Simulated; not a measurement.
At18+, 67 electrons, occupied as [Kr] 4d10 4f14 5s2 5p5.

Calculated with a radial shooting solver on a logarithmic mesh with Libxc functionals: Dirac Kohn-Sham, BLYP, spin-unpolarised, spherical densities, finite nucleus; open shells fill j = l - 1/2 first; Fermi nuclear charge, rms radius 5.5391 fm.

Energy parts (hartree):
| part | energy |
|---|---|
| total | -22809.0378 |
| kinetic | 26911.9042 |
| electron-nucleus | -57041.1131 |
| Hartree | 7722.2656 |
| exchange-correlation | -402.0945 |

Orbitals (lengths in bohr, moments of r in powers of bohr; r(max) is where P^2 peaks):
orbital	occ.	eigenvalue (hartree)	r(max)	<1/r>
1s1/2	2	-3530.816	0.009301	107.1
2s1/2	2	-651.4947	0.05456	26.67
2p1/2	2	-627.4697	0.03964	26.64
2p3/2	4	-531.8863	0.04770	20.81
3s1/2	2	-169.6686	0.1535	9.773
3p1/2	2	-158.7132	0.1427	9.688
3p3/2	4	-137.1388	0.1589	8.156
3d3/2	4	-119.1921	0.1230	8.059
3d5/2	6	-114.6490	0.1273	7.726
4s1/2	2	-50.58996	0.3434	4.177
4p1/2	2	-45.76007	0.3402	4.071
4p3/2	4	-40.32959	0.3724	3.544
4d3/2	4	-32.46403	0.3618	3.359
4d5/2	6	-31.44351	0.3714	3.244
4f5/2	6	-21.17031	0.3227	2.953
4f7/2	8	-20.92199	0.3269	2.910
5s1/2	2	-19.87797	0.7171	1.894
5p1/2	2	-18.01524	0.7394	1.805
5p3/2	3	-16.64291	0.8002	1.634

The highest occupied level is 5p3/2 at -452.88 eV. Summed over all electrons, <r^2> = 11.38 bohr^2, which gives a Langevin (diamagnetic) susceptibility term of -9.01 x 10^-6 cm^3/mol. The density falls to 0.001 e/bohr^3 at r = 1.80 bohr. For comparison, the ionisation energy in NIST's Atomic Spectra Database is 481 eV (theoretical). In exact Kohn-Sham theory the highest level is minus the ionisation energy, but local and semilocal functionals leave it too shallow, through self-interaction and a potential that decays too fast; potentials with the right tail come closer.

Beside tabulated values, note that spin-unpolarised runs miss the spin-polarisation part of the exchange energy of open shells.

Run time: the run behind this took 0.15 s on one thread (processor not recorded).
